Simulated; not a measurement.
Trial structure: [Al(Me)(OiPr)]+, ligands placed rigidly round Al1: bent 120, second arrangement.

```xyz
16

Al    -1.2689     0.0223    -1.7995
C     -2.9704     0.0223    -0.8171
H     -3.3525    -1.0045    -0.7688
H     -3.6953     0.6612    -1.3359
H     -2.8020     0.4029     0.1975
O      0.1209     0.0223    -0.9971
C      1.3166    -0.0086    -0.1720
C      1.2761    -1.2742     0.6612
C      1.3435     1.2530     0.6675
H      2.1613    -0.0292    -0.8660
H      0.4365    -1.2424     1.3539
H      2.1971    -1.3697     1.2308
H      1.1746    -2.1476     0.0193
H      1.2731     2.1338     0.0318
H      0.5134     1.2564     1.3715
H      2.2761     1.3020     1.2231
```
Charge +1, spin multiplicity 1.

### Question
What does the optimisation end at, by B3LYP (VWN5)-D3(BJ)/def2-TZVP, restricted?

### Answer
After 17 energy evaluations the energy has fallen by 16.7 kcal/mol and the intended bonds are there, in a shape that is linear. The end point (C1): very flat minimum (lowest mode 3 cm⁻¹; its symmetry is not resolved).

Final geometry:
```xyz
16

Al    -1.6323     0.0227    -0.7318
C     -3.5093     0.0455    -1.1098
H     -3.8639    -0.9779    -1.2450
H     -3.6876     0.6176    -2.0221
H     -4.0414     0.5097    -0.2774
O     -0.0572     0.0037    -0.4490
C      1.3486    -0.0152    -0.0584
C      1.6157    -1.2926     0.7082
C      1.6466     1.2483     0.7199
H      1.8961    -0.0175    -1.0022
H      1.0498    -1.3103     1.6420
H      2.6764    -1.3537     0.9553
H      1.3582    -2.1704     0.1148
H      1.4106     2.1375     0.1345
H      1.0812     1.2713     1.6538
H      2.7084     1.2813     0.9674
```

Bonds are judged by distance (1.2 times the sum of covalent radii, 1.32 for bridging hydrogen, 1.5 where pieces are held stiffly; atoms across a flat four-ring of two O, N, S or halogen bridges, and doubly bridged s-block atoms, are not joined).
